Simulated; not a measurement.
Ideal-gas functions of `O=C1O[SiH2]1` at 600 K and 1 bar, from a frequency run at PBE0-D4/def2-TZVP.

Molar mass 74.11 g/mol, point group Cs (symmetry number 1), electronic degeneracy 1, moments of inertia 24.865, 106.59, 125.343 u Å². Harmonic wavenumbers (cm⁻¹, unscaled): 361, 437, 526, 593, 646, 757, 777, 963, 1087, 1948, 2255, 2279.

Use S(trans) = R[1.5 ln M + 2.5 ln T − 1.1517]; rotational temperatures θ = 24.2544 K / I; S(rot) = R[ln(√π/σ · √(T³/θAθBθC)) + 1.5]; for each mode x = 1.438777 ν̃/T, S = R[x/(eˣ − 1) − ln(1 − e⁻ˣ)] and H = RT x/(eˣ − 1); 1 cm⁻¹ = 0.0119627 kJ/mol; R = 8.31446 J/(mol·K).

Q: By hand: the entropy, in J/(mol·K).

A: Translation 177.1. Rotation: θ = 0.9754, 0.2275, 0.1935 K, giving 110.1. Vibration, mode by mode: 9.77, 8.30, 6.91, 6.05, 5.46, 4.41, 4.25, 2.99, 2.36, 0.45, 0.24, 0.23, in all 51.4. Electronic 0.0. Sum 338.6 J/(mol·K).

Q: By hand: H − E and G − E in kJ/mol, counted from the electronic energy.

A: Zero-point energy ½ × 12629 × 0.0119627 = 75.5; thermal vibration 19.0; translation, rotation and pV give 4 RT = 20.0. H − E = 114.5 kJ/mol, and G − E = 114.5 − 600 × 338.6/1000 = -88.7 kJ/mol.

Vibration gives 15 % of the entropy.

Wall times of runs on this molecule (6 atoms): PBE0-D4/def2-TZVP relaxation, 17 s; PBE0-D4/def2-TZVP vibrational analysis, 56 s. They ran on 2 threads of Arm Neoverse V1. The hosts were shared, so the times are rough. The program was a development build.
